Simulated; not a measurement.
`O[Si](O)(O)CF` + `BOC=C` → `BO[Si](O)(O)O` + `C=CCF`  (formal exchange of groups at the Si–C bond)

Isolated molecules relaxed with PBE0-D4/def2-TZVP; ΔE leaves out vibrations. CCSD(T)/CBS adds triple-zeta CCSD(T) − MP2 to the extrapolated MP2 energy (def2 sets, frozen cores). This one scheme is used for every species. Functionals use def2-TZVPP. B3LYP here is the variant with VWN-RPA as its local correlation; programs differ in this. Each species was taken in one conformer, which may not be the lowest.

```tsv
level	ΔE (kJ/mol)	difference from CCSD(T)/CBS
PBE-D4	-139.4	24.1
PBE0-D4	-151.4	12.1
B3LYP-D4	-153.6	9.9
ωB97X-V	-155.2	8.3
ωB97M-V	-157.0	6.5
PBE0	-150.7	12.8
B3LYP	-152.1	11.4
HF/def2-TZVPP	-178.8	-15.3
MP2/def2-TZVPP	-168.4	-4.9
SCS-MP2/def2-TZVPP	-167.4	-3.9
CCSD/def2-TZVPP	-166.6	-3.1
CCSD(T)/def2-TZVPP	-163.4	0.1
MP2/def2-QZVPP	-168.9	-5.4
HF/CBS(def2)	-180.5	-17.0
MP2/CBS(def2)	-168.5	-5.0
CCSD/CBS(def2)	-166.7	-3.2
CCSD(T)/CBS	-163.5	0
```

Largest T1 diagnostic among the species: 0.014.

In def2-TZVPP, CCSD(T) changes the Hartree–Fock value by +15.4 kJ/mol (the triples alone add +3.3 kJ/mol) and MP2 changes it by +10.4 kJ/mol. From PBE to PBE0 (25 % exact exchange), in def2-TZVPP and without D4, ΔE moves by −12.1 kJ/mol.

CCSD(T)/CBS has its own doubt, a few kJ/mol and more with outer-core shells, so smaller differences from it don't rank the levels.

Wall times of runs on species here (9 to 11 atoms): PBE-D4/def2-TZVPP single point (4 runs), 0.85 to 2.8 s each on 2 to 4 threads; CCSD(T)/def2-TZVPP single point (4 runs), 2.1 s to 5.7 min each on 2 to 4 threads, plus one NVIDIA H100 GPU for one of the runs. They ran on AMD EPYC 7R13 or Arm Neoverse V1 (where recorded). Some hosts and some GPUs were shared with other jobs. The program was a development build.
